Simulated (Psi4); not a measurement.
C₄H₁₂Cl₂In₂, singlet, at a GFN2-xTB geometry (such geometries of metal compounds can be far from the true shape) (all electrons, no relativity), with bond 18-17 at 2.0 times its length. Base run: TPSS/STO-3G run with Psi4.

Here is a job for Psi4.
```
memory 2 GB

molecule mol {
0 1
  In    1.890962   -0.004881    0.010054
  In   -1.889913    0.004712   -0.009136
  Cl    0.004101    1.691396   -0.004087
  C     2.476775   -0.008245    2.152260
  H     2.945778   -0.957346    2.402569
  H     1.573168    0.123747    2.744838
  H     3.169306    0.806158    2.352076
  C     2.504888   -0.004358   -2.124240
  H     3.151695   -0.855016   -2.326504
  H     3.031311    0.919056   -2.355580
  H     1.603127   -0.075733   -2.729942
  Cl   -0.003799   -1.691978   -0.002805
  C    -2.497765    0.012194    2.126949
  H    -3.208675   -0.788534    2.317135
  H    -2.950329    0.969968    2.374702
  H    -1.603493   -0.139346    2.728977
  C    -2.489530    0.002205   -2.147251
  H    -3.540378   -1.844780   -2.614035
  H    -1.584527    0.072960   -2.748125
  H    -3.135159    0.852796   -2.353631
}

set basis sto-3g
set reference rks
set scf_type pk

energy('tpss')
print_variables()
```

The base run was repeated with changes; each row names its change, and settings that it needs were set with it.

| change | ΔE vs base (mEh) | SCF cycles | grid points | basis functions |
|---|---|---|---|---|
| base | 0.000 | 14 | 419344 | 104 |
| basis_guess = true | 0.000 | 8 | 419344 | 104 |
| e_convergence = 1e-10 | 0.000 | 16 | 419344 | 104 |
| dft_nuclear_scheme = becke | -0.061 | 14 | 415585 | 104 |
| dft_spherical_points = 194 | -0.483 | 14 | 269759 | 104 |
| level_shift = 0.3 | 0.000 | 16 | 419344 | 104 |
| guess = sapgau | 0.000 | 12 | 419344 | 104 |
| guess = modhuckel | 0.000 | 17 | 419344 | 104 |
| d_convergence = 1e-4 | 0.000 | 13 | 419344 | 104 |
| dft_radial_points = 50 | 33.772 | 14 | 283514 | 104 |
| basis_guess = sto-3g | 0.000 | 1 | 419344 | 104 |
| guess = sap | 0.000 | 15 | 419344 | 104 |
